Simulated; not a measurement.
Results of a calculation; reference values are marked as such.
Species: Ge I. Configuration: [Ar] 3d10 4s2 4p2.

Code: a radial shooting solver on a logarithmic mesh with Libxc functionals. Model: Dirac Kohn-Sham, RPBE, spin-unpolarised, spherical densities, finite nucleus; open shells are shared between the two j in proportion to 2j + 1; Fermi nuclear charge, rms radius 4.0742 fm.

Energy parts (hartree):
part                       energy
total                 -2099.14283
kinetic                2143.59989
electron-nucleus      -5065.55182
Hartree                 902.61301
exchange-correlation    -79.80391

Orbitals (lengths in bohr, moments of r in powers of bohr; <r^-3> diverges for s and p1/2):
1s1/2: occ. 2; eigenvalue (hartree) -402.7296; <1/r> 32.39; small-component weight 1.34e-02
2s1/2: occ. 2; eigenvalue (hartree) -50.39849; <1/r> 7.151; small-component weight 2.60e-03
2p1/2: occ. 2; eigenvalue (hartree) -44.81684; <1/r> 7.111; small-component weight 2.58e-03
2p3/2: occ. 4; eigenvalue (hartree) -43.64575; <r^-3> 958.5; <1/r> 6.917; small-component weight 2.53e-03
3s1/2: occ. 2; eigenvalue (hartree) -6.19439; <1/r> 2.292; small-component weight 5.95e-04
3p1/2: occ. 2; eigenvalue (hartree) -4.35487; <1/r> 2.164; small-component weight 5.44e-04
3p3/2: occ. 4; eigenvalue (hartree) -4.19791; <r^-3> 129.5; <1/r> 2.118; small-component weight 5.30e-04
3d3/2: occ. 4; eigenvalue (hartree) -1.08848; <r^-3> 14.45; <1/r> 1.789; small-component weight 4.00e-04
3d5/2: occ. 6; eigenvalue (hartree) -1.06700; <r^-3> 14.03; <1/r> 1.776; small-component weight 3.96e-04
4s1/2: occ. 2; eigenvalue (hartree) -0.42867; <1/r> 0.6191; small-component weight 6.41e-05
4p1/2: occ. 0.666667; eigenvalue (hartree) -0.14637; <1/r> 0.4576; small-component weight 3.54e-05
4p3/2: occ. 1.33333; eigenvalue (hartree) -0.13960; <r^-3> 5.596; <1/r> 0.4477; small-component weight 3.40e-05

The highest occupied level is 4p3/2 at -3.799 eV. The density falls to 0.001 e/bohr^3 at r = 4.46 bohr. For comparison, the ionisation energy in NIST's Atomic Spectra Database is 7.899 eV (measured). In exact Kohn-Sham theory the highest level is minus the ionisation energy, but local and semilocal functionals leave it too shallow, through self-interaction and a potential that decays too fast; potentials with the right tail come closer.

Beside tabulated values, note that spin-unpolarised runs miss the spin-polarisation part of the exchange energy of open shells.

The calculation behind this took 0.12 s on one thread (processor not recorded).
